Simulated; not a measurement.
Reactions of CH$_{4}$ClFOSSi (`OC(F)(S)[SiH2]Cl`).

Computed with an electronic-structure code on PBE0-D4/def2-TZVP structures; ΔE is electronic, products minus reactants. CCSD(T)/CBS is the MP2 limit (def2-TZVPP, def2-QZVPP) plus CCSD(T) − MP2 in def2-TZVPP, frozen cores. This one scheme is used for every species. Double bonds are as drawn, so ΔE can hold a change between cis and trans. One conformer a species, not always the lowest. Close contacts that the SMILES don't draw, and that count in the energies: Cl···B 2.10 Å in `B[SiH2][SiH2][SiH2]Cl`.

**Question.** Order these by ΔE at CCSD(T)/CBS, lowest first. (Estimate.)
A. `OC(F)(S)[SiH2]Cl` + `CS[Si](F)(Cl)Cl` → `F[Si](Cl)(Cl)S[SiH2]Cl` + `CC(O)(F)S`
B. `OC(F)(S)[SiH2]Cl` + `B[SiH2][SiH2][SiH3]` → `B[SiH2][SiH2][SiH2]Cl` + `OC(F)([SiH3])S`
C. `OC(F)(S)[SiH2]Cl` + acetonitrile → `N#C[SiH2]Cl` + `CC(O)(F)S`
D. `OC(F)(S)[SiH2]Cl` + `F/C=C/C(F)F` → `OC(F)([SiH3])S` + `F/C(Cl)=C\C(F)F`
E. `OC(F)(S)[SiH2]Cl` + `CC[SiH2]N` → `N[SiH2]C[SiH2]Cl` + `CC(O)(F)S`

**Answer.** A (-30.5 kcal/mol), E (-18.8 kcal/mol), C (-12.4 kcal/mol), B (-4.8 kcal/mol), D (+36.3 kcal/mol).

Largest T1 diagnostic: 0.014, for `B[SiH2][SiH2][SiH3]`.

Wall-clock times of runs on species here: PBE0-D4/def2-TZVP vibrational analysis (8 runs), 12 s to 4.8 min each. They ran on 2 to 4 threads of various Arm Neoverse and Intel Xeon processors (where recorded). Some shared hosts; development build.
